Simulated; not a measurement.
Species: Ac. Configuration: [Rn] 6d1 7s2.

All-electron calculation, scalar-relativistic Kohn-Sham, PBE, spin-unpolarised, spherical densities, finite nucleus; Fermi nuclear charge, rms radius 5.6697 fm. Program: a radial shooting solver on a logarithmic mesh with Libxc functionals.

Energy parts (eV):
| part | energy |
|---|---|
| total | -699100.62 |
| kinetic | 810641.45 |
| electron-nucleus | -1759819.09 |
| Hartree | 262176.04 |
| exchange-correlation | -12099.02 |

Orbitals (lengths in bohr, moments of r in powers of bohr):
[
 {"orbital": "1s", "occ.": "2", "eigenvalue (eV)": "-106989.6", "<1/r>": "115.7"},
 {"orbital": "2s", "occ.": "2", "eigenvalue (eV)": "-19753.63", "<1/r>": "27.25"},
 {"orbital": "2p", "occ.": "6", "eigenvalue (eV)": "-16598.69", "<1/r>": "23.16"},
 {"orbital": "3s", "occ.": "2", "eigenvalue (eV)": "-4926.263", "<1/r>": "10.07"},
 {"orbital": "3p", "occ.": "6", "eigenvalue (eV)": "-4042.166", "<1/r>": "8.909"},
 {"orbital": "3d", "occ.": "10", "eigenvalue (eV)": "-3233.210", "<1/r>": "8.297"},
 {"orbital": "4s", "occ.": "2", "eigenvalue (eV)": "-1223.996", "<1/r>": "4.380"},
 {"orbital": "4p", "occ.": "6", "eigenvalue (eV)": "-934.6600", "<1/r>": "3.884"},
 {"orbital": "4d", "occ.": "10", "eigenvalue (eV)": "-629.3116", "<1/r>": "3.507"},
 {"orbital": "4f", "occ.": "14", "eigenvalue (eV)": "-300.8126", "<1/r>": "3.154"},
 {"orbital": "5s", "occ.": "2", "eigenvalue (eV)": "-262.4636", "<1/r>": "1.942"},
 {"orbital": "5p", "occ.": "6", "eigenvalue (eV)": "-175.1635", "<1/r>": "1.679"},
 {"orbital": "5d", "occ.": "10", "eigenvalue (eV)": "-80.1519", "<1/r>": "1.372"},
 {"orbital": "6s", "occ.": "2", "eigenvalue (eV)": "-40.5324", "<1/r>": "0.8180"},
 {"orbital": "6p", "occ.": "6", "eigenvalue (eV)": "-20.1318", "<1/r>": "0.6514"},
 {"orbital": "7s", "occ.": "2", "eigenvalue (eV)": "-3.9409", "<1/r>": "0.2881"},
 {"orbital": "6d", "occ.": "1", "eigenvalue (eV)": "-2.2571", "<1/r>": "0.3649"}
]

The highest occupied level is 6d at -2.257 eV. The electron density at the nucleus is 5.31e+06 e/bohr^3 (large components only). Summed over all electrons, <r^2> = 111.4 bohr^2, which gives a Langevin (diamagnetic) susceptibility term of -88.2 x 10^-6 cm^3/mol. The density falls to 0.001 e/bohr^3 at r = 5.54 bohr.

Timing: the run behind this took 0.23 s of wall time on one thread (processor not recorded).
